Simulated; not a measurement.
Results of a calculation; reference values are marked as such.
Np+, 92 electrons, occupied as [Rn] 5f4 6d1 7s1. Level of theory: Dirac Kohn-Sham, BLYP, spin-unpolarised, spherical densities, point nucleus; open shells are shared between the two j in proportion to 2j + 1 (a radial shooting solver on a logarithmic mesh with Libxc functionals).

Unscreened Slater integrals over Kohn-Sham orbitals (eV). Large and small components are both included. Empty in this configuration: 7p1/2.

integral,value
"F0(6d5/2,6d5/2)",8.2053
"F2(6d5/2,6d5/2)",4.2666
"F4(6d5/2,6d5/2)",2.8051
"F0(6d5/2,6d3/2)",8.4115
"F2(6d5/2,6d3/2)",4.3681
"G2(6d5/2,6d3/2)",4.3585
"G4(6d5/2,6d3/2)",2.8679
"F0(6d5/2,7s1/2)",7.1905
"G2(6d5/2,7s1/2)",2.9388
"F0(6d5/2,5f7/2)",10.186
"F2(6d5/2,5f7/2)",3.3582
"F4(6d5/2,5f7/2)",1.8070
"G1(6d5/2,5f7/2)",2.2125
"G3(6d5/2,5f7/2)",1.5732
"G5(6d5/2,5f7/2)",1.1614
"F0(6d5/2,7p1/2)",6.2145
"G3(6d5/2,7p1/2)",1.6010
"F0(6d3/2,6d3/2)",8.6364
"F2(6d3/2,6d3/2)",4.4960
"F0(6d3/2,7s1/2)",7.3096
"G2(6d3/2,7s1/2)",2.7741
"F0(6d3/2,5f7/2)",10.634
"F2(6d3/2,5f7/2)",3.6672
"G3(6d3/2,5f7/2)",1.7946
"G5(6d3/2,5f7/2)",1.3203
"F0(6d3/2,7p1/2)",6.2856
"G1(6d3/2,7p1/2)",2.0901
"F0(7s1/2,7s1/2)",6.6093
"F0(7s1/2,5f7/2)",8.2542
"G3(7s1/2,5f7/2)",0.62894
"F0(7s1/2,7p1/2)",5.8784
"G1(7s1/2,7p1/2)",3.7846
"F0(5f7/2,5f7/2)",17.527
"F2(5f7/2,5f7/2)",8.5133
"F4(5f7/2,5f7/2)",5.4860
"F6(5f7/2,5f7/2)",4.0009
"F0(5f7/2,7p1/2)",6.8489
"G4(5f7/2,7p1/2)",0.34777
"F0(7p1/2,7p1/2)",5.3850

Timing: the calculation behind this took 0.35 s of wall time on one thread (processor not recorded).
